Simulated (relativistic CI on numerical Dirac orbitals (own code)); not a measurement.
**Fl II: q coefficients and field-shift factors**

Computed by Dirac-Coulomb-Breit CI, orbitals from a KLI potential per configuration, valence Slater integrals scaled by 0.85, P86 correlation energy added to each configuration, derivatives by finite differences, QED left out (own radial code, finite nucleus).

CI space (outside the closed core [Rn] 5f14 6d10): 7s2 7p, 7s2 7d, 7s2 8s, 7s 7p2, 7s2 8p, 7s2 8d, 7s2 6f, 7s2 7f. Levels of other configurations are missing.

With x = (α/α₀)² − 1 an excitation energy changes as ω = ω₀ + qx; K = 2q/ω₀ is the relative enhancement. Terms are leading LS components, so labels can repeat. The field-shift factor is F = δν/δ⟨r²⟩ for the transition from the lowest level.

Lowest level 7s2 7p 2P°_1/2.

```json
{"Level": "7s2 7p 2P°_3/2", "ω₀ (cm⁻¹)": "43112.2", "q (cm⁻¹)": "100300", "F (GHz/fm²)": "-215"}
{"Level": "7s 7p2 4P_1/2", "ω₀ (cm⁻¹)": "73251.8", "q (cm⁻¹)": "80240", "F (GHz/fm²)": "-1190"}
{"Level": "7s2 8s 2S_1/2", "ω₀ (cm⁻¹)": "75495.5", "q (cm⁻¹)": "71710", "F (GHz/fm²)": "-17.7"}
{"Level": "7s2 8p 2P°_1/2", "ω₀ (cm⁻¹)": "90190.5", "q (cm⁻¹)": "75740", "F (GHz/fm²)": "-26.7"}
{"Level": "7s2 7d 2D_3/2", "ω₀ (cm⁻¹)": "91793.7", "q (cm⁻¹)": "93660", "F (GHz/fm²)": "-111"}
{"Level": "7s2 7d 2D_5/2", "ω₀ (cm⁻¹)": "92245.7", "q (cm⁻¹)": "95010", "F (GHz/fm²)": "-130"}
{"Level": "7s2 8p 2P°_3/2", "ω₀ (cm⁻¹)": "97240.0", "q (cm⁻¹)": "89270", "F (GHz/fm²)": "-66.2"}
{"Level": "7s 7p2 4P_3/2", "ω₀ (cm⁻¹)": "102803.7", "q (cm⁻¹)": "162400", "F (GHz/fm²)": "-1480"}
```

For a near-neutral ion this model can misplace configurations by up to about 10,000 cm⁻¹ (more where the count of f electrons changes) and terms by 10 to 25 % of their spread. Rates follow the energies as ν³ (E1, M1) or ν⁵ (E2), so they and the lifetimes can be off by large factors. The fine structure of a lone outer electron comes out too small, for d and f at times inverted, and misplaced configurations move strength between like terms.

**Question.** Which transition from the lowest level has the largest |K|?

**Answer.** 7s2 7p 2P°_3/2 at 43112.2 cm⁻¹, K = 4.65.
